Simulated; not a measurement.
All-electron atom: Ni+ in [Ar] 3d8 4p1 (not the ground configuration). All-electron calculation, scalar-relativistic Kohn-Sham, TASK exchange with Perdew-Wang LDA correlation, spin-unpolarised, spherical densities, finite nucleus; meta-GGA in the generalised Kohn-Sham scheme; Fermi nuclear charge, rms radius 3.7757 fm. Program: a radial shooting solver on a logarithmic mesh with Libxc functionals.

Local quantities along the radius. ELF = 1/(1 + alpha^2) is the electron localisation function; alpha = (tau - tau_W)/tau_unif compares the Pauli kinetic energy density with that of the uniform gas; 4 pi r^2 rho is in e/bohr; r v_xc is r times the local exchange-correlation potential (hartree bohr, multiplicative part alone); s = |grad rho|/(2 (3 pi^2)^(1/3) rho^(4/3)) is the reduced gradient. tau is taken from the large components.

r (bohr)	ELF	alpha	4 pi r^2 rho	r v_xc	s
0.002708	1.000	0.01724	1.332	-0.1951	0.4753
0.003128	1.000	0.01758	1.725	-0.2040	0.4660
0.003583	1.000	0.01801	2.194	-0.2139	0.4592
0.004105	1.000	0.01858	2.781	-0.2252	0.4542
0.004741	1.000	0.01936	3.558	-0.2389	0.4509
0.005432	1.000	0.02029	4.467	-0.2535	0.4495
0.006273	1.000	0.02153	5.649	-0.2706	0.4499
0.007187	0.999	0.02302	7.005	-0.2884	0.4520
0.0083	0.999	0.02500	8.726	-0.3088	0.4562
0.009509	0.999	0.02739	10.64	-0.3293	0.4622
0.01089	0.999	0.03045	12.86	-0.3506	0.4703
0.01258	0.999	0.03467	15.52	-0.3733	0.4814
0.01441	0.998	0.03995	18.29	-0.3941	0.4945
0.01665	0.998	0.04750	21.41	-0.4142	0.5116
0.01907	0.997	0.05735	24.44	-0.4303	0.5312
0.02185	0.995	0.07114	27.36	-0.4432	0.5546
0.02524	0.992	0.09237	30.13	-0.4555	0.5841
0.02891	0.985	0.1223	32.21	-0.4739	0.6167
0.03339	0.972	0.1712	33.60	-0.5203	0.6560
0.03825	0.944	0.2437	33.98	-0.6106	0.6963
0.04383	0.886	0.3578	33.41	-0.7324	0.7360
0.05062	0.769	0.5485	31.91	-0.7956	0.7688
0.05799	0.600	0.8171	30.01	-0.7172	0.7758
0.06697	0.417	1.182	28.07	-0.6064	0.7355
0.07673	0.310	1.493	26.93	-0.6075	0.6384
0.08861	0.285	1.584	27.06	-0.6951	0.4930
0.1015	0.343	1.383	28.69	-0.7917	0.3690
0.1163	0.472	1.058	31.55	-0.8780	0.3021
0.1343	0.632	0.7623	35.07	-0.9435	0.2994
0.1539	0.746	0.5841	37.67	-0.9887	0.3435
0.1777	0.806	0.4909	38.37	-1.042	0.4214
0.2036	0.812	0.4815	36.36	-1.107	0.5153
0.2333	0.757	0.5662	31.93	-1.185	0.6217
0.2694	0.589	0.8349	25.80	-1.142	0.7248
0.3087	0.349	1.367	20.39	-0.8525	0.7494
0.3565	0.198	2.010	16.76	-0.8152	0.6002
0.4084	0.213	1.925	16.04	-0.9853	0.3563
0.4717	0.384	1.268	17.50	-1.157	0.2161
0.5404	0.597	0.8212	19.51	-1.272	0.2291
0.6191	0.725	0.6157	20.59	-1.331	0.3076
0.715	0.771	0.5453	19.76	-1.382	0.4149
0.8191	0.761	0.5611	17.16	-1.420	0.5286
0.946	0.702	0.6518	13.32	-1.435	0.6650
1.084	0.596	0.8229	9.570	-1.387	0.8145
1.242	0.446	1.115	6.369	-1.211	0.9885
1.434	0.274	1.627	3.873	-0.8826	1.195
1.643	0.150	2.384	2.332	-0.5905	1.388
1.897	0.077	3.472	1.366	-0.4382	1.528
2.174	0.048	4.444	0.8683	-0.4068	1.526
2.491	0.043	4.707	0.6067	-0.4475	1.391
2.876	0.059	3.986	0.4610	-0.5962	1.246
3.295	0.096	3.069	0.3717	-0.7788	1.271
3.806	0.135	2.526	0.2845	-0.8194	1.530
4.36	0.138	2.495	0.1995	-0.5909	2.002
5.035	0.103	2.946	0.1178	-0.1688	2.794
5.769	0.059	3.988	0.06104	0.08431	3.955
6.609	0.026	6.136	0.02679	0.03317	5.817
7.633	0.008	11.19	0.009187	-0.1235	9.310
8.745	0.002	23.06	0.002682	-0.1618	15.67
10.1	0.000	59.90	0.0005525	-0.1160	29.78

On this mesh the ELF has minima near r = 0.089, 0.36, 2.5 bohr, which separate the shells, and maxima near 0.20 (0.81), 0.71 (0.77), 4.4 (0.14).

Self-consistent cycle (total energy in hartree, residual of the potential): 1: -1517.422184, 4e+00; 2: -1519.059516, 2e+00; 3: -1519.537521, 8e-01; 4: -1519.538569, 4e-01; 5: -1519.575364, 2e-01; 6: -1519.581231, 8e-03; 7: -1519.581266, 8e-03; 8: -1519.581277, 7e-03; 9: -1519.581292, 6e-03; 10: -1519.581325, 2e-03; 11: -1519.581326, 1e-03; 12: -1519.581328, 1e-03; 13: -1519.581327, 8e-04; 14: -1519.581328, 4e-05; 15: -1519.581328, 3e-05; 16: -1519.581328, 6e-06; 17: -1519.581328, 2e-06.

The calculation behind this took 0.14 s on one thread of Arm Neoverse N1. The host was shared, so the time is rough.
